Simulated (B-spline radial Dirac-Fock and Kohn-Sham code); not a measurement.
Z = 116 (livermorium), transition energy 365 keV. Calculated with a radial B-spline solver, using a Dirac-Hartree-Slater potential of the neutral atom with a Latter tail (no hole, which puts coefficients of high multipoles low close above an edge), finite nucleus with surface currents. Subshells that would emit electrons below 1 keV are left out.

**Question.** A pure transition shows α(K) = 6.28, L1/L2 = 4.37 and L1/L3 = 15.6. What is its multipolarity?
A. M4
B. M1
C. E2
D. E3
E. E1
F. M3
G. E4
H. M2

**Answer.** H. For comparison, α(K), L1/L2, L1/L3 are E1 0.0338, 1.64, 5.49; E2 0.104, 0.280, 1.75; E3 0.190, 0.202, 1.98; E4 0.286, 0.170, 1.89; M1 4.12, 3.95, 744; M3 7.16, 3.51, 2.80; M4 8.14, 2.91, 1.12.
